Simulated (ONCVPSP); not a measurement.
# Pseudopotential generation for Al: ONCV, Wu-Cohen, scalar-relativistic.

- Element: Al (Z = 13)
- Generator: ONCVPSP 4.0.1
- Type: optimised norm-conserving Vanderbilt (ONCV)
- Functional: Wu-Cohen
- Relativity: scalar-relativistic
- Frozen core: [Ne]
- Valence charge: 3
- Reference configuration: 3s1.5 3p1.5
- Partial waves: 3s: rc 1.90 bohr, ncon 5, nbas 8, qcut 3.8 1/bohr, 2 projectors, debl 2.5 Ha; 3p: rc 1.95 bohr, ncon 4, nbas 8, qcut 4.8 1/bohr, 1 projector
- Local potential: polynomial inside 1.30 bohr (lpopt 3, dvloc0 0 Ha)
- Core correction: none

All-electron outer shells of the reference configuration (Wu-Cohen, scalar-relativistic, ld1.x):

```csv
shell,level (eV),outermost node (bohr),outermost maximum (bohr)
2s,-108.87,0.16,0.50
2p,-70.58,–,0.43
3s,-8.14,0.80,2.06
3p,-3.01,0.82,2.61
```

**Question.** Does the generator finish with these settings?

**Answer.** Yes, a potential is produced and its reference levels are reproduced.

**Question.** Estimate the cutoffs (Ha) at which the residual kinetic energy of the hardest occupied pseudo-wave falls to 1 and 0.1 mHa per electron.

**Answer.** 5.7 Ha and 8.0 Ha. The cutoffs count occupied waves only; projector 2 of the s channel, the hardest unoccupied one, needs 48 Ha at the loose tolerance.

**Question.** What does a ghost test show?

**Answer.** No bound ghost flagged; no localised positive-energy state flagged.

**Question.** Which valence shell sets the plane-wave cutoff?

**Answer.** 3s: 6 Ha for 1 mHa per electron, against 2 Ha for 3p.

**Question.** Tests: 3s2 3p1; 3s2 3p0; 3s1 3p0; 3s1 3p1. Which has the largest error in its energy relative to the reference configuration, and how large is it?

**Answer.** 3s1 3p1, with +3.1 meV (all-electron minus pseudo) on +9.00 eV.

Run time: the ONCVPSP run behind this took 2.7 s of wall time on one thread (processor not recorded).
